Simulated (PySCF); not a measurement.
C4H5, doublet (typed; the unrestricted solution is spin-contaminated), geometry from GFN2-xTB.

PySCF was given this input:
```python
from pyscf import gto, scf, cc

mol = gto.Mole()
mol.atom = '''
    C    -0.016699   -0.144733    2.054516
    C    -0.005726   -0.050217    0.705697
    C     0.004207    0.034133   -0.513104
    C     0.015858    0.137252   -1.950679
    H    -0.945061   -0.199820    2.594000
    H     0.902734   -0.165853    2.611411
    H    -0.000598    1.187288   -2.252760
    H     0.917223   -0.323779   -2.357243
    H    -0.860138   -0.356451   -2.373990
'''
mol.basis = '3-21g'
mol.charge = 0
mol.spin = 1
mol.verbose = 5
mol.build()

mf = scf.UHF(mol)
mf.kernel()

mycc = cc.CCSD(mf)
mycc.direct = True
mycc.kernel()
print('E(CCSD) = %.10f' % mycc.e_tot)
```

Task: What does this run give for the SCF-reference dipole moment, coupled-cluster correlation energy (without the perturbative part), number of basis functions, SCF-reference HOMO energy?

Result: 
```
Property                                                                 Value
------------------------------------------------------------------  ----------
SCF-reference dipole moment                                             0.65 D
coupled-cluster correlation energy (without the perturbative part)  -0.3716 Eh
number of basis functions                                                   46
SCF-reference HOMO energy                                             -8.95 eV
```

These values belong to the state on which the SCF converged, which isn't shown to be the lowest.
